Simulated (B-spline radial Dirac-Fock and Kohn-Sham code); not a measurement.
**Compton profile of Ac⁵³⁺**

System: actinium as Ac⁵³⁺ in the configuration [Ar] 3d10 4s2 4p6.

Calculated with an atomic code on a B-spline grid, using the impulse approximation on Dirac-Fock densities. pz is in atomic units of momentum; subshell profiles are per electron, for a selection of subshells; open shells are spread over both j values by their weights.

```csv
pz,J total,J 3p1/2,J 3p3/2,J 4p3/2
0,1.372,0.0349,0.0383,0.0697
0.5,1.368,0.0349,0.0383,0.0697
0.6,1.366,0.0349,0.0383,0.0697
0.8,1.362,0.0349,0.0383,0.0696
1,1.357,0.0349,0.0383,0.0696
1.2,1.350,0.0349,0.0383,0.0695
1.4,1.342,0.0349,0.0383,0.0694
1.6,1.333,0.0349,0.0383,0.0691
1.8,1.323,0.0349,0.0383,0.0688
2,1.311,0.0349,0.0383,0.0684
2.5,1.277,0.0349,0.0382,0.0669
3,1.235,0.0348,0.0380,0.0644
4,1.135,0.0344,0.0375,0.0563
5,1.023,0.0337,0.0364,0.0451
7,0.8147,0.0311,0.0326,0.0223
10,0.6177,0.0241,0.0234,0.00792
15,0.4113,0.0110,0.00878,0.00623
20,0.2527,0.00372,0.00278,0.00225
30,0.1076,0.00134,0.00173,0.000524
40,0.05392,0.00121,0.00125,0.000435
60,0.01814,0.000467,0.000317,0.000118
100,0.004195,5.69e-05,2.17e-05,7.92e-06
```

J(0) = 1.372. The 4p3/2 subshell gives the largest part, 20 %.

Mean momentum ⟨p⟩ by subshell (a.u.): 1s1/2 105, 2s1/2 37.3, 2p1/2 48.5, 2p3/2 39.8, 3s1/2 19.0, 3p1/2 22.5, 3p3/2 20.0, 3d3/2 23.9, 3d5/2 23.1, 4s1/2 11.6, 4p1/2 13.0, 4p3/2 12.1.
